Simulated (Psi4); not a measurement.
C7H7, charge +1, singlet, geometry from GFN2-xTB (a state made from the parent by changing its charge). Base run: Psi4 1.11 with SVWN/6-31G**.

Psi4 was given this input:
```
memory 2 GB

molecule {
1 1
  C     2.45724885    0.07247037    0.29911185
  C     0.99650364   -0.02105102    0.11433441
  C     0.16754823   -1.04043041   -0.05353149
  C    -1.11023011   -1.33331955   -0.22560119
  C    -1.88058950   -0.15144632   -0.23411092
  C    -1.23284951    1.05981521   -0.07258126
  C     0.13044809    1.12322324    0.09256531
  H     2.73765242   -0.38849595    1.24711163
  H     2.96828971   -0.46859874   -0.49690543
  H     2.79229410    1.10532260    0.29963118
  H    -1.55625303   -2.30561255   -0.34638888
  H    -2.94793155   -0.24089871   -0.36705030
  H    -1.80766655    1.97601840   -0.07662313
  H     0.64513671    2.06669590    0.21910488
}

set basis 6-31g**

energy('svwn')
print_variables()
```

Each row names what was changed in the base input (with any setting that the change needs).

| change | basis functions | E (Eh) | core-seconds (rough) |
|---|---|---|---|
| base | 140 | -269.01557 | 10 |
| basis = STO-3G | 42 | -265.74406 | 6 |
| basis = 6-31G | 77 | -268.93590 | 8 |
| basis = 3-21G | 77 | -267.52465 | 9 |
| basis = def2-SV(P) | 112 | -268.79213 | 20 |
| basis = def2-SVP | 133 | -268.80851 | 20 |
| basis = 6-31+G* | 147 | -269.00985 | 20 |
| basis = def2-SVPD | 196 | -268.82319 | 30 |
| basis = aug-cc-pVDZ | 224 | -269.01732 | 40 |
| basis = aug-pcseg-1 | 224 | -268.95615 | 30 |
| basis = def2-TZVP | 259 | -269.10290 | 40 |
| basis = cc-pVTZ | 308 | -269.10218 | 50 |
| basis = pcseg-2 | 308 | -269.10049 | 50 |

Totals compare only among sets that treat the same electrons; sets with core potentials leave the core out.
